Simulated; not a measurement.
Values are calculated unless marked as measured or tabulated.
Rf+, 103 electrons, occupied as [Rn] 5f14 6d1 7s2 (the NIST ground configuration). Level of theory: scalar-relativistic Kohn-Sham, BLYP, spin-polarised, spherical densities, finite nucleus; open shells are filled with parallel spins first (spin-orbit coupling, left out, can overturn this in heavy ions); Fermi nuclear charge, rms radius 5.95 fm (estimated from 0.836 A^(1/3) + 0.57 fm) (a radial shooting solver on a logarithmic mesh with Libxc functionals).

Radial electron density D(r) = 4 pi r^2 rho(r):

| r (bohr) | D(r) (e/bohr) | spin D(r) |
|---|---|---|
| 0.002908 | 117.1 | -0.0000143 |
| 0.004037 | 141.2 | -0.0000281 |
| 0.005559 | 155.7 | -0.0000588 |
| 0.007717 | 155.4 | -0.000127 |
| 0.01071 | 142.4 | -0.000250 |
| 0.01475 | 135.5 | -0.000371 |
| 0.02048 | 157.5 | -0.000129 |
| 0.02843 | 200.1 | 0.00167 |
| 0.03915 | 209.1 | 0.00688 |
| 0.05435 | 174.6 | 0.0156 |
| 0.07545 | 181.4 | 0.0185 |
| 0.1047 | 208.5 | 0.00357 |
| 0.1442 | 155.7 | -0.00534 |
| 0.2002 | 146.2 | 0.0216 |
| 0.278 | 145.6 | 0.0155 |
| 0.3828 | 73.64 | 0.00685 |
| 0.5314 | 59.58 | 0.0634 |
| 0.7377 | 47.37 | -0.0114 |
| 1.016 | 26.09 | 0.0373 |
| 1.41 | 12.53 | 0.361 |
| 1.958 | 4.459 | 0.506 |
| 2.718 | 1.672 | 0.340 |
| 3.742 | 0.6456 | 0.122 |
| 5.195 | 0.1192 | 0.0192 |
| 7.212 | 0.006810 | 0.00114 |

D(r) has 5 maxima, at r = 0.00652, 0.0350, 0.101, 0.241, 0.549 bohr, and minima at 0.0141, 0.0623, 0.173, 0.479 bohr, inside which lie 1.80, 10.66, 30.29, 63.31 electrons.

The calculation behind this took 0.37 s on one thread (processor not recorded).
